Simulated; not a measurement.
Question: Pa LXI, 31 electrons, occupied as [Ar] 3d10 4s2 4p1. Method: Dirac Kohn-Sham, BLYP, spin-unpolarised, spherical densities, finite nucleus; open shells fill j = l - 1/2 first; Fermi nuclear charge, rms radius 5.6995 fm; computed with a radial shooting solver on a logarithmic mesh with Libxc functionals. Some entries of the table are withheld. Estimate them.

| orbital | occ. | eigenvalue (eV) | <1/r> (bohr^-1) |
|---|---|---|---|
| 1s1/2 | 2 | -116283.7 | 120.1 |
| 2s1/2 | 2 | -24533.58 | 30.37 |
| 2p1/2 | 2 | -23816.34 | (1) |
| 2p3/2 | 4 | -20173.93 | (2) |
| 3s1/2 | 2 | -8664.535 | 11.28 |
| 3p1/2 | 2 | -8345.371 | 11.20 |
| 3p3/2 | 4 | -7472.018 | 9.143 |
| 3d3/2 | 4 | -6975.945 | 9.020 |
| 3d5/2 | 6 | -6794.364 | 8.601 |
| 4s1/2 | 2 | -4274.409 | 5.493 |
| 4p1/2 | 1 | -4133.742 | 5.421 |
| 4p3/2 | 0 | -3828.372 | 4.698 |
| 4d3/2 | 0 | -3617.323 | (3) |
| 4d5/2 | 0 | -3552.844 | (4) |
| 5s1/2 | 0 | (5) | 3.197 |

Answer: 
(1) 2p1/2 <1/r> (bohr^-1): 30.34
(2) 2p3/2 <1/r> (bohr^-1): 22.55
(3) 4d3/2 <1/r> (bohr^-1): 4.587
(4) 4d5/2 <1/r> (bohr^-1): 4.437
(5) 5s1/2 eigenvalue (eV): -2552.951

Cost: the calculation behind this took 0.1 s (wall time) on one thread (processor not recorded).
